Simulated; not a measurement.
System: trihydroxy(methoxy)silane, CH6O4Si, charge 0, multiplicity 1. 
Structure (B3LYP-D3(BJ)/def2-TZVP minimum search):
SMILES: CO[Si](O)(O)O
```xyz
12

Si    -0.3943     0.0149     0.0442
O      0.9603     0.0773    -0.8551
C      2.2783    -0.0913    -0.3481
O     -1.6536     0.0621    -0.9983
O     -0.5988     1.2586     1.0894
O     -0.2911    -1.3401     0.9539
H      2.3686    -1.0292     0.2039
H      2.9633    -0.1068    -1.1952
H      2.5502     0.7373     0.3111
H     -1.5508    -0.4037    -1.8319
H     -0.9633     2.0725     0.7328
H     -0.8520    -1.3943     1.7312
```
Charge 0, spin multiplicity 1.

Basis-set convergence of Hartree-Fock and CCSD correlation energies (hartree) with the program. Cores are frozen in the correlated levels unless marked. Spin-orbit coupling is left out. No relativistic terms.

```csv
basis,functions,E(HF),"E(corr, CCSD)"
cc-pV(D+d)Z,123,-629.96793,-1.01349
cc-pV(T+d)Z,273,[?],[?]
```

Q: Some entries are withheld; supply them.

A: 
- cc-pV(T+d)Z, E(HF): -630.12413
- cc-pV(T+d)Z, E(corr, CCSD): -1.26986
